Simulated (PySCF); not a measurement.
A survey of $^{31}$P NMR shifts

- NMR shieldings at PBE0/pcSseg-1/GIAO
- structure optimised with GFN2-xTB
- program: PySCF
- fast rotation and ring inversion assumed for equivalent nuclei, one conformer, gas phase, non-relativistic

Shieldings were converted by a linear fit to measured shifts: $^{31}$P (scatter 18.1 ppm rms vs H3PO4, solution or neat liquid). A few per cent of atoms miss by over 2 rms, more outside the fitted compound classes.

Problem. Give the $^{31}$P shifts of `Cc1csc(C)p1`, `Cc1pcsc1C`, `[SiH3]c1cccpc1`.

Solution. 
```json
{"compound": "Cc1csc(C)p1", "environment": "phosphorus bonded to 2 C, in a 5-membered ring", "δ (ppm)": "195.3"}
{"compound": "Cc1pcsc1C", "environment": "phosphorus bonded to 2 C, in a 5-membered ring", "δ (ppm)": "213.2"}
{"compound": "[SiH3]c1cccpc1", "environment": "phosphorus bonded to 2 C, in a 6-membered ring", "δ (ppm)": "198.5"}
```

Problem. Order these by $^{31}$P shift, lowest first.
A. CC1=CC=C[P@H]1=S
B. C#C[Si@](O)(P)O[SiH3]
C. C=C=Pc1cccnc1
D. Cc1cpcc(C#N)c1
E. CN(C)c1cnccp1

Solution. B (-226.3 ppm, phosphorus bonded to Si, 2 H), A (9.8 ppm, phosphorus bonded to 2 C, S, H, in a 5-membered ring), C (47.5 ppm, phosphorus bonded to 2 C), E (138.3 ppm, phosphorus bonded to 2 C, in a 6-membered ring), D (202.6 ppm, phosphorus bonded to 2 C, in a 6-membered ring).

Run times: 8 timed runs behind this (PBE0/pcSseg-1 NMR shielding; inputs of 14 to 18 atoms) took 22 to 78 s of wall time each (median 32 s), on one thread of Arm Neoverse V1 or Arm Neoverse V2 (where recorded). Some hosts were shared with other jobs, which can slow a run.
